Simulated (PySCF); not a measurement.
Ligands exchanged one at a time, Sn OCH3-SH. Gas-phase values, no solvent. One relaxed conformer stands for each flexible species; it need not be the lowest. Strings in code marks are SMILES.

The numbers are results of PBE-D3(BJ)/def2-TZVP // PBE0-D3(BJ)/def2-SVP in PySCF, not measurements. Excitations are Tamm–Dancoff values on a coarser integration grid. The basis has no diffuse functions, so Rydberg states are missing or too high.

| species | LUMO (eV) | S1–T1 gap (TDA) (eV) | S1 excitation (TDA) (eV) | S1 oscillator strength | HOMO–LUMO gap (eV) |
|---|---|---|---|---|---|
| 0 of 4 OCH3 replaced by SH (`[O]([Sn]([O]C)([O]C)[O]C)C`) | -2.65 | – | 3.79 | 0.000 | (withheld) |
| 1 of 4 OCH3 replaced by SH (`C[O][Sn]([SH])([O]C)[O]C`) | (withheld) | 0.26 | 3.74 | (withheld) | (withheld) |
| 2 of 4 OCH3 replaced by SH (`C[O][Sn]([SH])([SH])[O]C`) | -2.77 | 0.24 | 3.68 | 0.001 | 3.57 |
| 3 of 4 OCH3 replaced by SH (`C[O][Sn]([SH])([SH])[SH]`) | -2.91 | 0.22 | (withheld) | 0.000 | 3.47 |
| 4 of 4 OCH3 replaced by SH (`[SH][Sn]([SH])([SH])[SH]`) | -3.03 | 0.32 | 3.60 | 0.012 | (withheld) |

Task: What belongs in the gaps?

Result: 
- 0 of 4 OCH3 replaced by SH (`[O]([Sn]([O]C)([O]C)[O]C)C`), HOMO–LUMO gap (eV): 3.69
- 1 of 4 OCH3 replaced by SH (`C[O][Sn]([SH])([O]C)[O]C`), LUMO (eV): -2.70
- 1 of 4 OCH3 replaced by SH (`C[O][Sn]([SH])([O]C)[O]C`), S1 oscillator strength: 0.003
- 1 of 4 OCH3 replaced by SH (`C[O][Sn]([SH])([O]C)[O]C`), HOMO–LUMO gap (eV): 3.62
- 3 of 4 OCH3 replaced by SH (`C[O][Sn]([SH])([SH])[SH]`), S1 excitation (TDA) (eV): 3.56
- 4 of 4 OCH3 replaced by SH (`[SH][Sn]([SH])([SH])[SH]`), HOMO–LUMO gap (eV): 3.44
